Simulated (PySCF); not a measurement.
PySCF was given this input for the anion SH⁻, with its bond stretched well beyond the equilibrium length:
```python
from pyscf import gto, scf, mcscf, mp
import numpy

mol = gto.M(
    atom='''
S    -0.000000   -0.000000   -0.078642
H     0.000000    0.000000    1.793029
''',
    basis='cc-pvdz',
    charge=-1,
    spin=0,
    verbose=4,
)

mf = scf.RHF(mol)
mf.kernel()
mc = mcscf.CASSCF(mf, 3, 4)
mc.fix_spin_(ss=0.0)
noons, natorbs = mcscf.addons.make_natural_orbitals(mp.MP2(mf).run())
mc.kernel(natorbs)
occ = numpy.linalg.eigvalsh(mc.fcisolver.make_rdm1(mc.ci, mc.ncas, mc.nelecas))[::-1]
ss = mc.fcisolver.spin_square(mc.ci, mc.ncas, mc.nelecas)[0]
print('natural occupations', occ.round(4), ' <S^2>', round(ss, 4))
```

Problem. Estimate the nuclear repulsion energy that CASSCF(4,3)/cc-pVDZ in PySCF returns for this input.

Solution. 4.5237 Eh

Problem. Give the total energy at the level CASSCF(4,3)/cc-pVDZ.

Solution. -398.0824 Eh

Problem. Estimate the SCF-reference Mulliken (on the basis functions themselves) charges in atom order that CASSCF(4,3)/cc-pVDZ returns for this input.

Solution. S1 -0.78, H2 -0.22

Problem. What is the computed natural occupations of the active orbitals (CASSCF(4,3)/cc-pVDZ)?

Solution. 2.00, 1.90, 0.10

Problem. What number of basis functions does CASSCF(4,3)/cc-pVDZ give?

Solution. 23

Problem. Estimate the SCF-reference HOMO energy that CASSCF(4,3)/cc-pVDZ returns for this input.

Solution. -2.16 eV
